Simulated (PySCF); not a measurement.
**Telling isomers of C$_{4}$H$_{7}$N$_{2}$P apart by NMR**

- coordinates at the GFN2-xTB level
- σ from GIAO-PBE0/pcSseg-1
- run in PySCF 2.14.0 with density-fitted response routines
- one averaged value for each set of equivalent atoms, non-relativistic Hamiltonian, gas phase, one computed conformer

Scale: TMS for 1H (σref 31.72) and 13C (σref 186.93) (reference shieldings calculated alike). Splittings of carbon signals by F and P are missing where no couplings were computed. Where no couplings were computed, multiplicities follow the n + 1 count of equivalent neighbours, and m marks all less simple cases (inequivalent or close neighbours, rings, F or P nearby). Shifts are as computed. Against solution values, carbons near 30 ppm lie about +3 ppm off and those near 130 ppm about +5 ppm (rms about the fit 2.1 ppm; single classes can miss by 10 ppm). Of 1328 compounds with measured shifts, 309 miss one by over three times the rms of a fit or turn the order of signals round; such compounds aren't used in these exercises. Signals without a measured value on file couldn't be tested in this way; 1H shifts scatter by 0.2 ppm about their fit, and single ones miss by 0.5 ppm. OH and NH positions are gas-phase values without hydrogen bonding to other molecules.

(1) Tabulate the signals of `Cc1pcnn1C`, `CCc1[nH]ncp1` and their relative energies.

(2) What is the quickest way to tell Cc1pcnn1C from CCc1[nH]ncp1?

Results:

(1) 
```tsv
SMILES	carbon types	δC	δH	E rel. (kcal/mol)
Cc1pcnn1C	1×C 1×CH 2×CH3	176.8, 164.9, 40.1, 17.4	8.51 (m, 1H), 4.12 (s, 3H), 2.72 (m, 3H)	1.0
CCc1[nH]ncp1	1×C 1×CH 1×CH2 1×CH3	186.5, 167.8, 26.9, 23.0	10.19 (br s, 1H), 8.68 (m, 1H), 3.10 (m, 2H), 1.35 (t, 3H)	0.0
```

Energies are electronic energies at PBE0/pcSseg-1 on these geometries, without zero-point or thermal terms, each for the one conformer computed, which needn't be the lowest.

(2) Both give the same number of carbon signals, but DEPT or the intensities differ. The first has a methyl carbon bonded to N (CH3) at 40.1 ppm, the second an sp3 CH2 on an aromatic ring at 26.9 ppm. Their most deshielded carbons lie at 176.8 and 186.5 ppm.

Cost: of two timed runs behind this (PBE0/pcSseg-1 NMR shielding; inputs of 14 atoms), the shorter took 16 s of wall time and the longer 67 s, on one thread (processor not recorded).
